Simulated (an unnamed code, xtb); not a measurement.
GFN2-xTB against PBE0-D3(BJ) for Ge3Se, multiplicity 1. Each level is taken at its own relaxed geometries (xtb for GFN2-xTB; the unnamed code for the rest; where no basis is named, def2-TZVP; DFT functionals carry a dispersion term only where D3 is named).

The structure compared is the lowest at PBE0-D3(BJ) among those that both levels reach and that pass the checks made (modes over 15 cm⁻¹, clear bonding, no singlet with degenerate open orbitals and, where defined, T1 under 0.022 for singlets or 0.03 for open shells and <S²> within 0.1 of the pure value). Its geometry at PBE0-D3(BJ):

```xyz
4

Se    -0.0050     1.4043     0.4829
Ge     1.6093    -0.0380    -0.5903
Ge    -0.0030    -1.3225     0.7238
Ge    -1.5839    -0.0438    -0.6338
```
Charge 0, spin multiplicity 1.

```csv
quantity,GFN2-xTB,PBE0-D3(BJ),GFN2-xTB − PBE0-D3(BJ)
"planar, 5 bonds (1 Ge with 2 neighbours, 2 Ge with 3 neighbours, 1 Se with 2 neighbours) (C2v) above [Ge]1=[Ge]2[Ge]=[Se@@]12 (Cs) (kcal/mol)",12.6,6.8,+5.8
mean Ge–Ge bond (Å),2.410,2.445,-0.034
shortest Ge–Se bond (Å),2.386,2.416,-0.030
longest Ge–Se bond (Å),2.712,2.737,-0.025
highest mode (cm⁻¹),280,300,-20
harmonic zero-point energy (kcal/mol),1.69,1.82,-0.13
```

Energy differences are electronic, without zero-point terms. The ab initio and DFT runs are restricted. Only some starts were tried; other isomers or loose complexes may lie lower. These singlets are restricted; the higher structures may have open shells. Modes are matched by rank, not by symmetry. 

PBE0-D3(BJ) is itself an approximate functional, so these are differences between two approximations. Differences are taken before rounding.
The multiplicity was held at 1; other spin states were not compared, and one may lie lower.
Bonds are judged by distance (1.2 times the sum of covalent radii, 1.32 for bridging hydrogen, 1.5 where pieces are held stiffly; atoms across a flat four-ring of two O, N, S or halogen bridges, and doubly bridged s-block atoms, are not joined).
